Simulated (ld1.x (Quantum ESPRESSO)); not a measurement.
# PBEsol RRKJ dataset for lithium, non-relativistic all-electron reference.

Li, norm-conserving RRKJ (Kleinman–Bylander form), made with ld1.x (Quantum ESPRESSO) 7.5 (PBEsol, non-relativistic). Core [He], reference 2s1 2p0. Waves: 2s (bound): rc 2.15 bohr; 2p (bound, empty): rc 4.20 bohr; 3d channel at 0.4 Ry: rc 4.55 bohr. Local part: all-electron potential smoothed inside 4.10 bohr (lloc = -2). Core correction: Bessel-smoothed model core inside 2.00 bohr. rho0 = 0.005.

All-electron outer shells of the reference configuration (PBEsol, non-relativistic, ld1.x):

| shell | level (eV) | outermost node (bohr) | outermost maximum (bohr) |
| --- | --- | --- | --- |
| 2s | -2.82 | 0.84 | 3.16 |
| 2p | -1.06 | – | 3.91 |

Q: Is a potential produced?

A: No. ld1.x (Quantum ESPRESSO) 7.5 stopped with "compute_chi: n is too large": the Bessel-function wave could not be built (negative determinant in compute_phi), and the routine for χ then failed on it.

The run behind this lasted 0.06 s of wall time on one thread (processor not recorded).
